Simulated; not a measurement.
C₈H₂₀HfO₄⁻, that is cis-HfMe2(moe)2 with one electron more. The state is a doublet with charge -1. Geometry r2SCAN-D4/def2-SVP, that of the neutral singlet; atoms count from 1.

```tsv
atom	x (Å)	y (Å)	z (Å)
Hf1	0.611	-0.797	0.560
C2	0.626	-2.537	1.961
H3	1.018	-2.252	2.956
H4	1.255	-3.367	1.589
H5	-0.388	-2.953	2.126
C6	-0.190	0.717	2.085
H7	-0.705	1.640	1.759
H8	0.707	1.052	2.648
H9	-0.843	0.246	2.847
O10	0.284	-1.735	-1.192
C11	-0.902	-2.055	-1.827
C12	-1.919	-0.966	-1.526
O13	-1.711	-0.610	-0.148
C14	-2.812	0.086	0.422
H15	-1.295	-3.030	-1.466
H16	-0.781	-2.143	-2.926
H17	-2.960	-1.310	-1.664
H18	-1.757	-0.065	-2.150
H19	-2.991	1.039	-0.109
H20	-3.721	-0.537	0.359
H21	-2.568	0.292	1.468
O22	2.535	-0.341	0.478
C23	3.174	0.527	-0.399
C24	2.328	1.779	-0.558
O25	0.994	1.329	-0.800
C26	0.069	2.380	-0.976
H27	3.316	0.052	-1.393
H28	4.177	0.816	-0.026
H29	2.674	2.411	-1.400
H30	2.338	2.383	0.371
H31	0.067	3.061	-0.105
H32	0.299	2.958	-1.889
H33	-0.928	1.928	-1.075
```

In the def2 sets Hf takes a core potential; there is no spin–orbit coupling. The highest occupied level of the charge -1 doublet lies above zero (up to 3.29 eV). By energy differences it is unbound by 1.94 eV (vertical, to the charge 0 singlet, at PBE0-D4/def2-SVP) and held by the finite basis.

**Question.** Estimate the Mulliken populations of the heavy atoms from the PBE0/def2-SVP orbitals of the program.

**Answer.** 
```json
{"atom": "Hf1", "charge (e)": "0.94", "spin (α − β)": "0.67", "d electrons": "2.03"}
{"atom": "C2", "charge (e)": "-0.57", "spin (α − β)": "-0.02", "d electrons": "–"}
{"atom": "C6", "charge (e)": "-0.56", "spin (α − β)": "-0.03", "d electrons": "–"}
{"atom": "O10", "charge (e)": "-0.55", "spin (α − β)": "-0.01", "d electrons": "–"}
{"atom": "C11", "charge (e)": "0.26", "spin (α − β)": "-0.01", "d electrons": "–"}
{"atom": "C12", "charge (e)": "0.20", "spin (α − β)": "-0.03", "d electrons": "–"}
{"atom": "O13", "charge (e)": "-0.46", "spin (α − β)": "-0.01", "d electrons": "–"}
{"atom": "C14", "charge (e)": "0.21", "spin (α − β)": "-0.02", "d electrons": "–"}
{"atom": "O22", "charge (e)": "-0.55", "spin (α − β)": "0.00", "d electrons": "–"}
{"atom": "C23", "charge (e)": "0.23", "spin (α − β)": "0.01", "d electrons": "–"}
{"atom": "C24", "charge (e)": "0.14", "spin (α − β)": "0.01", "d electrons": "–"}
{"atom": "O25", "charge (e)": "-0.44", "spin (α − β)": "-0.01", "d electrons": "–"}
{"atom": "C26", "charge (e)": "0.26", "spin (α − β)": "-0.07", "d electrons": "–"}
```
Mulliken values and Mayer orders depend strongly on the basis.

**Question.** Where does the spin sit?

**Answer.** Summed by element: Hf 0.67, C -0.16, H 0.53, O -0.03, of 1 unpaired in all. Largest on single atoms: Hf1 0.67, H18 0.09, H33 0.07.

**Question.** And the Mayer bond orders between bonded heavy atoms (over 0.3)?

**Answer.** Hf1–C2 0.75 (2.23 Å); Hf1–C6 0.60 (2.29 Å); Hf1–O10 0.92 (2.01 Å); Hf1–O22 0.96 (1.98 Å); O10–C11 1.06 (1.38 Å); C11–C12 1.05 (1.52 Å); C12–O13 0.90 (1.44 Å); O13–C14 0.92 (1.42 Å); O22–C23 1.04 (1.39 Å); C23–C24 1.05 (1.52 Å); C24–O25 0.91 (1.43 Å); O25–C26 0.93 (1.41 Å).
